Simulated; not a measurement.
`C=C1[Se][SiH]1[SiH3]`, relaxed with RKS PBE0-D4/def2-TZVP in the Gaussian-basis code of the program from a PBE-D4/def2-SVP geometry. The force threshold is 0.005 eV/Å; the program also tests the step.

The species carries charge 0 and has multiplicity 1.

Start:

```xyz
11

C    -0.443    2.443   -0.144
C    -0.349    1.203   -0.647
Se   -1.440    0.139   -1.874
Si    0.517   -0.414   -0.789
Si    0.271   -1.960    0.953
H     0.328    2.815    0.551
H    -1.270    3.126   -0.398
H     1.763   -0.487   -1.628
H     1.399   -1.839    1.944
H    -1.037   -1.665    1.629
H     0.261   -3.360    0.403
```

Q: By how much does the energy fall, and how many steps does the optimiser take? (Estimate.)

A: the program gave: 0.05 eV, in 10 steps, 1 of them rejected.

Q: Which bonds change most? (Best estimate.)

A: The calculation gave: Se3–Si4 from 2.304 to 2.267 Å; C2–Si4 from 1.840 to 1.817 Å; C1–C2 from 1.341 to 1.321 Å; Si4–H8 from 1.504 to 1.485 Å.

Q: Give the relaxed structure. (An estimate is asked.)

A: Computed: 
```xyz
11

C    -0.449    2.423   -0.152
C    -0.335    1.200   -0.638
Se   -1.397    0.151   -1.881
Si    0.501   -0.407   -0.775
Si    0.267   -1.952    0.952
H     0.289    2.799    0.550
H    -1.259    3.091   -0.426
H     1.748   -0.469   -1.579
H     1.420   -1.867    1.889
H    -0.994   -1.644    1.672
H     0.210   -3.326    0.387
```

Wall time of a run on this molecule (11 atoms): PBE0-D4/def2-TZVP relaxation, 60 s. It ran on 4 threads of Arm Neoverse V2. The host was shared with other jobs. The program was a development build.
